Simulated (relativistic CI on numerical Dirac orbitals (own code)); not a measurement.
Slater and spin-orbit integrals, No⁶⁵⁺

Method of calculation: Dirac-Coulomb-Breit CI, orbitals from a KLI potential per configuration, a model potential for QED, unscaled Slater integrals (own radial code, finite nucleus).

Slater integrals F^k, G^k are unscaled and averaged over j, outside the closed core [Ar] 3d10; ζ comes from projecting the Hamiltonian with its Breit term on Σ l·s of the shell.

- 4s²4p⁶4d: ζ(4d) = 330820 cm⁻¹; <r>(4d) = 0.2622, <r^2>(4d) = 0.07883 (bohr units).
- 4s²4p⁶4f: ζ(4f) = 72826 cm⁻¹; <r>(4f) = 0.2387, <r^2>(4f) = 0.06406 (bohr units).
- 4s²4p⁵4d²: ζ(4p) = 2.8687e+06, F^2(4d,4d) = 377940, F^4(4d,4d) = 257620, F^2(4p,4d) = 376190, G^1(4p,4d) = 459630, G^3(4p,4d) = 295200, ζ(4d) = 330090 cm⁻¹; <r>(4p) = 0.2621, <r^2>(4p) = 0.07827, <r>(4d) = 0.2622, <r^2>(4d) = 0.07884 (bohr units).

**Question.** Give the Racah parameters of the d shell in 4s²4p⁵4d².

**Answer.** B = F²/49 − 5F⁴/441 = 4792 cm⁻¹ and C = 35F⁴/441 = 20446 cm⁻¹.

Averages of the first 10 configurations, taken without configuration mixing, which lowers the lowest level and can move excited configurations by several eV; other configurations of the list can lie among them:

```json
{"Configuration": "4s²4p⁶4d", "Parity": "even", "States": "10", "Average energy above the lowest level (eV)": "63.9"}
{"Configuration": "4s²4p⁶4f", "Parity": "odd", "States": "14", "Average energy above the lowest level (eV)": "438.0"}
{"Configuration": "4s²4p⁵4d²", "Parity": "odd", "States": "270", "Average energy above the lowest level (eV)": "574.5"}
{"Configuration": "4s²4p⁵4d4f", "Parity": "even", "States": "840", "Average energy above the lowest level (eV)": "944.9"}
{"Configuration": "4s4p⁶4d²", "Parity": "even", "States": "90", "Average energy above the lowest level (eV)": "1135.9"}
{"Configuration": "4s4p⁶4d4f", "Parity": "odd", "States": "280", "Average energy above the lowest level (eV)": "1506.4"}
{"Configuration": "4s²4p⁶5s", "Parity": "even", "States": "2", "Average energy above the lowest level (eV)": "1301.7"}
{"Configuration": "4s²4p⁶5p", "Parity": "odd", "States": "6", "Average energy above the lowest level (eV)": "1554.0"}
{"Configuration": "4p⁶4d³", "Parity": "even", "States": "120", "Average energy above the lowest level (eV)": "2215.3"}
{"Configuration": "4p⁵4d⁴", "Parity": "odd", "States": "1260", "Average energy above the lowest level (eV)": "2721.3"}
```

Run time: the run behind this needed 1.7 s of wall time on one thread of Arm Neoverse V2. The host was shared with other jobs.
